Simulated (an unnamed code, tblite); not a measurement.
Removing and adding an electron: Co(PH2)(CO)4 (C4H2CoO4P). Charge 0, multiplicity 1. Geometry: r2SCAN-D4/def2-SVP. The unnamed code, gas phase; energy differences of separate SCF runs; the oxidised species was run as a doublet alone; the reduced species was run as a doublet alone.

| atom | x (Å) | y (Å) | z (Å) |
| --- | --- | --- | --- |
| Co1 | 0.191 | -0.344 | -0.092 |
| P2 | -0.082 | 1.827 | 0.866 |
| H3 | -0.669 | 2.494 | -0.257 |
| H4 | -1.362 | 1.643 | 1.482 |
| C5 | 0.302 | -1.949 | -0.832 |
| O6 | 0.372 | -2.987 | -1.312 |
| C7 | 1.529 | 0.409 | -1.011 |
| O8 | 2.379 | 0.905 | -1.600 |
| C9 | -1.494 | -0.068 | -0.576 |
| O10 | -2.586 | 0.086 | -0.902 |
| C11 | 0.586 | -0.851 | 1.579 |
| O12 | 0.833 | -1.166 | 2.654 |

The xTB rows come from tblite.

| level | −HOMO (eV) | vertical IE (eV) | −LUMO (eV) | vertical EA (eV) | HOMO–LUMO gap (eV) | IE − EA (eV) | remarks |
| --- | --- | --- | --- | --- | --- | --- | --- |
| GFN1-xTB | 12.07 | 14.96 | 8.66 | 5.86 | 3.40 | 9.10 | – |
| GFN2-xTB | 10.83 | 13.35 | 8.04 | 5.56 | 2.80 | 7.79 | – |
| PBE-D4/def2-TZVP | 6.19 | 8.77 | 2.99 | – | 3.20 | – | – |
| PBE-D4/def2-TZVPD | 6.22 | – | 3.03 | 0.69 | 3.19 | – | HOMO above zero (-1 doublet) |
| r2SCAN-D4/def2-TZVP | 6.39 | 8.80 | 2.90 | – | 3.49 | – | – |
| r2SCAN-D4/def2-TZVPD | 6.40 | – | 2.92 | 0.74 | 3.48 | – | HOMO above zero (-1 doublet) |
| PBE0-D4/def2-TZVP | 7.19 | 8.68 | 1.75 | – | 5.44 | – | – |
| PBE0-D4/def2-TZVPD | 7.22 | – | 1.81 | 0.79 | 5.41 | – | HOMO above zero (-1 doublet) |

   A HOMO above zero means that the electron is unbound at that level or that self-interaction error raises the level; the energy of removing that electron tells which. Raw xTB energy differences between charge states are shifted by several eV; the methods need an empirical correction for them.

Timing (inputs of 12 atoms, on AMD EPYC 7R13): PBE0-D4/def2-TZVP single point in the unnamed code (2 runs), 7 to 24 s each on one NVIDIA H100 GPU, with 2 threads. Each time covers all that its run computed. The hosts and some GPUs were shared, so the times are rough. The unnamed code was a development build.
